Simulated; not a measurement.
The numbers below are computed, except where a source is named.
Am90+, 5 electrons, occupied as [He] 2s2 2p1.

Code: a radial shooting solver on a logarithmic mesh with Libxc functionals. Model: non-relativistic Kohn-Sham, TPSS, spin-polarised, spherical densities, point nucleus; open shells are filled with parallel spins first (spin-orbit coupling, left out, can overturn this in heavy ions); meta-GGA in the generalised Kohn-Sham scheme; relativity is left out, which matters for an element this heavy.

Energy parts (hartree):
part                       energy
total                 -12189.5350
kinetic                12189.3828
electron-nucleus      -24597.0425
Hartree                  308.2058
exchange-correlation     -90.0811

Orbitals (lengths in bohr, moments of r in powers of bohr; r(max) is where P^2 peaks; r(90%) holds 90 % of the orbital's charge):
1s up: occ. 1; eigenvalue (hartree) -4373.323; r(90%) 0.0282; r(max) 0.01056; <r^2> 0.0003363; <1/r> 94.60
1s down: occ. 1; eigenvalue (hartree) -4372.188; r(90%) 0.0282; r(max) 0.01056; <r^2> 0.0003361; <1/r> 94.62
2s up: occ. 1; eigenvalue (hartree) -1058.408; r(90%) 0.0980; r(max) 0.05595; <r^2> 0.004831; <1/r> 23.26
2s down: occ. 1; eigenvalue (hartree) -1056.601; r(90%) 0.0980; r(max) 0.05600; <r^2> 0.004840; <1/r> 23.23
2p up: occ. 1; eigenvalue (hartree) -1048.914; r(90%) 0.0864; r(max) 0.04307; <r^2> 0.003499; <1/r> 23.20
2p down: occ. 0; eigenvalue (hartree) -1046.396; r(90%) 0.0865; r(max) 0.04312; <r^2> 0.003508; <1/r> 23.18

The highest occupied level is 2p up at -28542 eV. The spin density at the nucleus is 14.3 e/bohr^3 (1s -105.2, 2s 119.5). For comparison, the ionisation energy in NIST's Atomic Spectra Database is 34300 eV (theoretical). In exact Kohn-Sham theory the highest level is minus the ionisation energy; the functional's error, spin-orbit coupling or QED terms that a run lacks, the filling of open shells and the uncertainty of a tabulated value can all part the two. The density falls to 0.001 e/bohr^3 at r = 0.25 bohr. Spin moment in Bohr magnetons: 1. Virial ratio -V/T = 2.00001.

The calculation behind this took 0.05 s of wall time on one thread (processor not recorded).
